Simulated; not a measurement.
Problem. All-electron atom: Rf8.125+ in [Rn] 5f9.875 (fractional occupations, a model configuration). Calculated with a radial shooting solver on a logarithmic mesh with Libxc functionals: scalar-relativistic Kohn-Sham, PBE, spin-unpolarised, spherical densities, point nucleus. Some entries of the table are withheld. Estimate them.

orbital   occ.  eigenvalue (eV)  r(max) (bohr)
1s           2              (1)       0.006308
2s           2        -31244.79        0.03932
2p           6        -24542.98        0.03521
3s           2              (2)         0.1126
3p           6              (3)         0.1191
3d          10        -5224.525        0.09805
4s           2        -2356.365         0.2497
4p           6        -1770.265         0.2739
4d          10        -1292.302         0.2763
4f          14        -821.9565         0.2349
5s           2        -659.3269         0.5036
5p           6        -468.2940         0.5683
5d          10        -299.4941         0.6284
6s           2        -195.7457          1.015
6p           6        -143.3241          1.202
5f       9.875        -142.0603         0.7203

Solution. 
(1) 1s eigenvalue (eV): -158450.0
(2) 3s eigenvalue (eV): -8286.037
(3) 3p eigenvalue (eV): -6478.293

Cost: the calculation behind this took 0.18 s of wall time on one thread of Arm Neoverse V2. The host was shared, so the time is rough.
